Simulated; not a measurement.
Nudged elastic band run: FGeH₆N

input.yaml

```yaml
crystal:
  periodic: [false, false, false]
  atoms:
    - { symbol: Ge, position_ang: [0.554209, -0.051321, -0.146845] }
    - { symbol: H, position_ang: [0.79196, -0.277259, 1.343141] }
    - { symbol: H, position_ang: [1.836158, 0.309827, -0.890494] }
    - { symbol: F, position_ang: [-0.485108, 1.332006, -0.274084] }
    - { symbol: H, position_ang: [-0.189088, -1.21271, -0.799438] }
    - { symbol: "N", position_ang: [-2.968539, 0.089393, 1.414309] }
    - { symbol: H, position_ang: [-3.031659, -0.718372, 0.819477] }
    - { symbol: H, position_ang: [-2.49988, 0.814228, 0.898331] }
    - { symbol: H, position_ang: [-2.389852, -0.15309, 2.199704] }
basis:
  gaussian: { orbitals: def2-SVP }
hamiltonian:
  xc: hf
neb:
  order_check: false
  images: 5
  f_tol: 0.05
  max_iterations: 60
  spring: 0.1
  final_atoms:
    - { symbol: Ge, position_ang: [-0.38488943, 0.2279796, -0.73866739] }
    - { symbol: H, position_ang: [-0.82623986, -1.2421275, 3.82115594] }
    - { symbol: H, position_ang: [0.85084811, 1.00556009, -0.30748614] }
    - { symbol: F, position_ang: [-0.93819666, 1.0104283, -2.18607621] }
    - { symbol: H, position_ang: [-0.14286523, -1.22278255, -1.13153625] }
    - { symbol: "N", position_ang: [-1.64213159, 0.31182045, 0.55113754] }
    - { symbol: H, position_ang: [-2.482782, -0.22312552, 0.43834692] }
    - { symbol: H, position_ang: [-1.84885295, 1.20202887, 0.96389334] }
    - { symbol: H, position_ang: [-0.96668939, -0.93707974, 3.15333324] }
  initial_path:
    images:
      - { positions_ang: [[0.554209, -0.051321, -0.146845], [0.79196, -0.277259, 1.343141], [1.836158, 0.309827, -0.890494], [-0.485108, 1.332006, -0.274084], [-0.189088, -1.21271, -0.799438], [-2.968539, 0.089393, 1.414309], [-3.031659, -0.718372, 0.819477], [-2.49988, 0.814228, 0.898331], [-2.389852, -0.15309, 2.199704]] }
      - { positions_ang: [[0.36796156, -0.02265946, -0.10058472], [0.53220181, -0.20447387, 1.52527814], [1.70819074, 0.23163868, -0.77237248], [-0.59489575, 1.36238978, -0.34684066], [-0.36824564, -1.21203777, -0.72621422], [-2.67745747, 0.05468123, 1.17828813], [-2.95960835, -0.67993057, 0.61210578], [-2.45925126, 0.72610349, 1.11811417], [-1.93069464, -0.12300951, 2.07632686]] }
      - { positions_ang: [[0.18171411, 0.00600207, -0.05432444], [0.27244362, -0.13168873, 1.70741528], [1.58022349, 0.15345036, -0.65425096], [-0.70468349, 1.39277355, -0.41959732], [-0.54740329, -1.21136554, -0.65299044], [-2.38637593, 0.01996947, 0.94226726], [-2.8875577, -0.64148914, 0.40473456], [-2.41862252, 0.63797899, 1.33789733], [-1.47153729, -0.09292902, 1.95294972]] }
      - { positions_ang: [[-0.00453333, 0.03466361, -0.00806416], [0.01268543, -0.0589036, 1.88955242], [1.45225623, 0.07526203, -0.53612944], [-0.81447124, 1.42315733, -0.49235397], [-0.72656093, -1.21069331, -0.57976666], [-2.0952944, -0.0147423, 0.70624639], [-2.81550705, -0.60304772, 0.19736334], [-2.37799378, 0.54985448, 1.5576805], [-1.01237993, -0.06284853, 1.82957257]] }
      - { positions_ang: [[-0.1313187, 0.09910227, -0.25159857], [-0.26695633, -0.45331156, 2.53342026], [1.25178686, 0.38536138, -0.45991501], [-0.85571305, 1.28558099, -1.05692805], [-0.5319957, -1.21472306, -0.76368986], [-1.94424013, 0.09411195, 0.65454344], [-2.7045987, -0.47640698, 0.2776912], [-2.2016135, 0.76724594, 1.35975145], [-0.99714975, -0.35425893, 2.27082613]] }
      - { positions_ang: [[-0.25810406, 0.16354094, -0.49513298], [-0.54659809, -0.84771953, 3.1772881], [1.05131748, 0.69546073, -0.38370058], [-0.89695486, 1.14800465, -1.62150213], [-0.33743047, -1.2187528, -0.94761306], [-1.79318586, 0.2029662, 0.60284049], [-2.59369035, -0.34976625, 0.35801906], [-2.02523323, 0.98463741, 1.1618224], [-0.98191957, -0.64566934, 2.71207969]] }
      - { positions_ang: [[-0.38488943, 0.2279796, -0.73866739], [-0.82623986, -1.2421275, 3.82115594], [0.85084811, 1.00556009, -0.30748614], [-0.93819666, 1.0104283, -2.18607621], [-0.14286523, -1.22278255, -1.13153625], [-1.64213159, 0.31182045, 0.55113754], [-2.482782, -0.22312552, 0.43834692], [-1.84885295, 1.20202887, 0.96389334], [-0.96668939, -0.93707974, 3.15333324]] }
```

Command:

```bash
$ dft run input.yaml --threads 1 --pin off --max-ram 2048MiB --backend cpu --events-out ev --progress --plain --runs-dir out
```

Output, in part (warnings, iteration lines, the closing report on the highest movable image, with atoms numbered from 0):

```
NEB end point (image 0): max|allowed force component| = 1.331e-2 eV/Å (the criterion of neb.relax_end_points is 1.000e-2)
NEB end point (image 6): max|allowed force component| = 2.544e-3 eV/Å (the criterion of neb.relax_end_points is 1.000e-2)
NEB iter   1: max|band force component| = 3.860e1 eV/Å  barrier→ = 7.5724 eV  barrier← = 7.3867 eV  Δτ_max = 0.1997 Å  (251 SCF iters)
NEB iter   2: max|band force component| = 7.890e0 eV/Å  barrier→ = 4.6586 eV  barrier← = 4.4729 eV  Δτ_max = 0.2000 Å  (164 SCF iters)
NEB iter   3: max|band force component| = 4.653e0 eV/Å  barrier→ = 3.7962 eV  barrier← = 3.6105 eV  Δτ_max = 0.2000 Å  (156 SCF iters)
NEB iter   4: max|band force component| = 2.930e0 eV/Å  barrier→ = 3.3455 eV  barrier← = 3.1597 eV  Δτ_max = 0.1992 Å  (156 SCF iters)
NEB iter   5: max|band force component| = 1.027e0 eV/Å  barrier→ = 3.0788 eV  barrier← = 2.8930 eV  Δτ_max = 0.1980 Å  (157 SCF iters)
NEB iter   6: max|band force component| = 8.678e-1 eV/Å  barrier→ = 2.7912 eV  barrier← = 2.6055 eV  Δτ_max = 0.1985 Å  (159 SCF iters)
NEB iter   7: max|band force component| = 9.383e-1 eV/Å  barrier→ = 2.6006 eV  barrier← = 2.4149 eV  Δτ_max = 0.1000 Å  (159 SCF iters)
NEB iter   8: max|band force component| = 5.876e-1 eV/Å  barrier→ = 2.3850 eV  barrier← = 2.1993 eV  Δτ_max = 0.1002 Å  (155 SCF iters)
NEB iter   9: max|band force component| = 7.891e-1 eV/Å  barrier→ = 2.1383 eV  barrier← = 1.9526 eV  Δτ_max = 0.0499 Å  (156 SCF iters)
NEB iter  10: max|band force component| = 5.314e-1 eV/Å  barrier→ = 2.0624 eV  barrier← = 1.8766 eV  Δτ_max = 0.0502 Å  (161 SCF iters)
NEB iter  11: max|band force component| = 1.146e0 eV/Å  barrier→ = 1.9914 eV  barrier← = 1.8057 eV  Δτ_max = 0.0250 Å  (157 SCF iters)
NEB iter  12: max|band force component| = 1.529e0 eV/Å  barrier→ = 1.9089 eV  barrier← = 1.7232 eV  CI = image 3  Δτ_max = 0.0501 Å  (161 SCF iters)
NEB iter  13: max|band force component| = 1.535e0 eV/Å  barrier→ = 1.8760 eV  barrier← = 1.6903 eV  CI = image 3  Δτ_max = 0.0996 Å  (163 SCF iters)
NEB iter  14: max|band force component| = 1.503e0 eV/Å  barrier→ = 1.8364 eV  barrier← = 1.6507 eV  CI = image 3  Δτ_max = 0.1997 Å  (159 SCF iters)
NEB iter  15: max|band force component| = 1.562e0 eV/Å  barrier→ = 2.1893 eV  barrier← = 2.0036 eV  CI = image 3  Δτ_max = 0.1714 Å  (156 SCF iters)
NEB iter  16: max|band force component| = 9.765e-1 eV/Å  barrier→ = 2.6019 eV  barrier← = 2.4162 eV  CI = image 3  Δτ_max = 0.1667 Å  (157 SCF iters)
NEB iter  17: max|band force component| = 7.133e-1 eV/Å  barrier→ = 2.5236 eV  barrier← = 2.3378 eV  CI = image 3  Δτ_max = 0.1278 Å  (158 SCF iters)
NEB iter  18: max|band force component| = 5.066e-1 eV/Å  barrier→ = 2.4929 eV  barrier← = 2.3071 eV  CI = image 3  Δτ_max = 0.0957 Å  (156 SCF iters)
NEB iter  19: max|band force component| = 2.134e-1 eV/Å  barrier→ = 2.4638 eV  barrier← = 2.2780 eV  CI = image 3  Δτ_max = 0.0416 Å  (157 SCF iters)
NEB iter  20: max|band force component| = 2.013e-1 eV/Å  barrier→ = 2.4581 eV  barrier← = 2.2724 eV  CI = image 3  Δτ_max = 0.0431 Å  (153 SCF iters)
NEB iter  21: max|band force component| = 2.098e-1 eV/Å  barrier→ = 2.4557 eV  barrier← = 2.2700 eV  CI = image 3  Δτ_max = 0.0216 Å  (142 SCF iters)
NEB iter  22: max|band force component| = 1.388e-1 eV/Å  barrier→ = 2.4548 eV  barrier← = 2.2691 eV  CI = image 3  Δτ_max = 0.0216 Å  (141 SCF iters)
NEB iter  23: max|band force component| = 9.166e-2 eV/Å  barrier→ = 2.4552 eV  barrier← = 2.2695 eV  CI = image 3  Δτ_max = 0.0216 Å  (140 SCF iters)
NEB iter  24: max|band force component| = 5.849e-2 eV/Å  barrier→ = 2.4545 eV  barrier← = 2.2688 eV  CI = image 3  Δτ_max = 0.0116 Å  (126 SCF iters)
NEB iter  25: max|band force component| = 5.143e-2 eV/Å  barrier→ = 2.4545 eV  barrier← = 2.2687 eV  CI = image 3  Δτ_max = 0.0069 Å  (120 SCF iters)
NEB iter  26: max|band force component| = 2.726e-2 eV/Å  barrier→ = 2.4544 eV  barrier← = 2.2687 eV  CI = image 3  Δτ_max = 0.0000 Å  (298 SCF iters)
Total energy: -60743.72927474 eV, -2232.2908772680 hartree
Atom 0 at    -0.315411     0.051823    -0.122563 Å, force    -0.010243    -0.003633    -0.004802 eV/Å
Atom 1 at    -0.052531    -1.030973     1.669051 Å, force     0.000936     0.009965     0.003422 eV/Å
Atom 2 at     0.851055     0.897757     0.337031 Å, force    -0.003139    -0.002539     0.001900 eV/Å
Atom 3 at    -0.982091     1.051433    -1.406223 Å, force     0.003007     0.000133     0.004687 eV/Å
Atom 4 at    -0.201455    -1.285907    -0.818456 Å, force     0.000060     0.000677    -0.002193 eV/Å
Atom 5 at    -1.847960     0.163280     1.060906 Å, force     0.015819     0.014323     0.002983 eV/Å
Atom 6 at    -2.702387    -0.248606     0.718424 Å, force    -0.000841    -0.001170    -0.000236 eV/Å
Atom 7 at    -2.047495     1.077862     1.436070 Å, force    -0.007664     0.002033    -0.006153 eV/Å
Atom 8 at    -1.083525    -0.543967     1.689862 Å, force     0.002065    -0.019789     0.000392 eV/Å
Dipole moment:    -0.452329     0.092454     0.246545 e Å
```

The run converged. Neighbouring images differ by up to 2.1 eV, so the band resolves the path poorly. Another band between the same ends (5 images) ends at a top of the same energy, where a vibrational analysis finds 1 clearly imaginary mode. The orbitals stay closed-shell, which can raise the energy where a bond breaks towards radicals; this wasn't checked here.

Final band (atoms are numbered from 1 in the order of the input):

| image | path coordinate (Å) | energy (kcal/mol) | Ge1–H2 (Å) | N6–H9 (Å) | Ge1–N6 (Å) |
| --- | --- | --- | --- | --- | --- |
| 0 | 0.00 | 0.0 | 1.53 | 1.01 | 3.86 |
| 1 | 1.32 | 1.7 | 1.53 | 1.00 | 3.62 |
| 2 | 2.63 | 17.0 | 1.57 | 1.00 | 2.38 |
| 3 | 3.93 | 56.6 | 2.11 | 1.22 | 1.94 |
| 4 | 5.15 | 7.9 | 2.99 | 2.32 | 1.81 |
| 5 | 6.37 | 4.5 | 4.09 | 2.93 | 1.80 |
| 6 | 7.59 | 4.3 | 4.81 | 2.96 | 1.80 |

Time of the run: 3.2 min on 1 thread of Arm Neoverse V2 (shared host), peak memory 0.18 GiB.
